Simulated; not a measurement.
Species: the helium ion He+. Configuration: 1s1 (the NIST ground configuration). All-electron calculation, scalar-relativistic Kohn-Sham, LDA (Slater exchange, VWN5 correlation), spin-unpolarised, spherical densities, point nucleus; without spin polarisation the odd electron is poorly described. Program: a radial shooting solver on a logarithmic mesh with Libxc functionals.

Normalised radial functions P(r) = r R(r), r in bohr:

```
   r/bohr * 1s (the largest magnitude, 1.01, reaches the edge; | marks zero)
  0.04637 |           *
  0.05398 |             *
  0.06284 |               *
  0.07316 |                  *
  0.08517 |                    *
  0.09995 |                       *
   0.1164 |                          *
   0.1355 |                              *
   0.1577 |                                 *
   0.1836 |                                     *
   0.2137 |                                        *
   0.2508 |                                            *
    0.292 |                                               *
   0.3399 |                                                  *
   0.3957 |                                                    *
   0.4606 |                                                      *
   0.5363 |                                                      *
   0.6293 |                                                     *
   0.7326 |                                                   *
   0.8529 |                                               *
   0.9929 |                                          *
    1.156 |                                    *
    1.356 |                             *
    1.579 |                      *
    1.838 |               *
     2.14 |          *
    2.491 |      *
      2.9 |   *
```

1s: eigenvalue -38.395 eV, 0 radial nodes, <r> = 0.795 bohr, 90 % of the charge inside 1.42 bohr.

Timing: the run behind this took 0.03 s (wall time) on one thread (processor not recorded).
